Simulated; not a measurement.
All-electron atom: Rf in [Rn] 5f14 6d2 7s2 (the NIST ground configuration). Method: scalar-relativistic Kohn-Sham, PBE, spin-unpolarised, spherical densities, point nucleus; hard spherical wall at 7 bohr; computed with a radial shooting solver on a logarithmic mesh with Libxc functionals.

Unscreened Slater integrals over Kohn-Sham orbitals (cm^-1). Empty in this configuration: 7p.

\begin{tabular}{lr}
integral & value \\ \hline
F0(6d,6d) & 75104 \\
F2(6d,6d) & 37983 \\
F4(6d,6d) & 24560 \\
F0(6d,7s) & 67317 \\
G2(6d,7s) & 28944 \\
F0(6d,5f) & 97450 \\
F2(6d,5f) & 24896 \\
F4(6d,5f) & 11909 \\
G1(6d,5f) & 11015 \\
G3(6d,5f) & 8516.0 \\
G5(6d,5f) & 6481.6 \\
F0(6d,6p) & 92388 \\
F2(6d,6p) & 39178 \\
G1(6d,6p) & 40348 \\
G3(6d,6p) & 24889 \\
F0(6d,7p) & 56869 \\
F2(6d,7p) & 24641 \\
G1(6d,7p) & 19496 \\
G3(6d,7p) & 13979 \\
F0(7s,7s) & 62799 \\
F0(7s,5f) & 79612 \\
G3(7s,5f) & 3440.8 \\
F0(7s,6p) & 76705 \\
G1(7s,6p) & 8149.7 \\
F0(7s,7p) & 54780 \\
G1(7s,7p) & 31703 \\
F0(5f,5f) & 212070 \\
F2(5f,5f) & 105530 \\
F4(5f,5f) & 69199 \\
F6(5f,5f) & 50951 \\
F0(5f,6p) & 156830 \\
F2(5f,6p) & 65320 \\
G2(5f,6p) & 38407 \\
G4(5f,6p) & 28881 \\
F0(5f,7p) & 63339 \\
F2(5f,7p) & 8860.4 \\
G2(5f,7p) & 2249.3 \\
G4(5f,7p) & 1980.9 \\
F0(6p,6p) & 135240 \\
F2(6p,6p) & 73685 \\
F0(6p,7p) & 61561 \\
F2(6p,7p) & 14122 \\
G0(6p,7p) & 2484.6 \\
G2(6p,7p) & 3379.5 \\
F0(7p,7p) & 50337 \\
F2(7p,7p) & 29477 \\
\end{tabular}

Derived for the open shells (J is the average intra-shell exchange parameter used in DFT+U). 6d: Racah B = F2/49 - 5 F4/441 = 496.7 cm^-1, C = 35 F4/441 = 1949 cm^-1, C/B = 3.92, F4/F2 = 0.647, J = (F2 + F4)/14 = 4467 cm^-1.

Time and hardware: the calculation behind this needed 0.22 s of wall time on one thread (processor not recorded).
